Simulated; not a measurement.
Minus the highest occupied eigenvalue as an estimate of the ionisation energy, Lr100+ to Lr102+. The LB94 potential has the -1/r tail that LDA and GGA lack but no energy functional. Calculated with a radial shooting solver on a logarithmic mesh with Libxc functionals: scalar-relativistic Kohn-Sham, LB94 model potential, spin-polarised, spherical densities, finite nucleus; open shells are filled with parallel spins first (spin-orbit coupling, left out, can overturn this in heavy ions); Fermi nuclear charge, rms radius 5.95 fm (estimated from 0.836 A^(1/3) + 0.57 fm).

\begin{tabular}{lrrrrrr}
species & configuration & HOMO & -e(HOMO) (eV) & <r> (bohr) & IE, NIST (eV) & kind \\ \hline
Lr100+ & [He] 2s1 & 2s up & 43867 & 0.0463 & 43759 & theory \\
Lr101+ & [He] & 1s & 170793 & 0.0114 & 170116 & theory \\
Lr102+ & 1s1 & 1s up & 173115 & 0.0113 & 172928 & theory \\
\end{tabular}

Reference values: NIST Atomic Spectra Database (exp. = measured, semi-emp. = semi-empirical, theory = theoretical value adopted there).

Time and hardware: 3 timed runs behind this needed 0.03 to 0.08 s of wall time each, on one thread (processor not recorded).
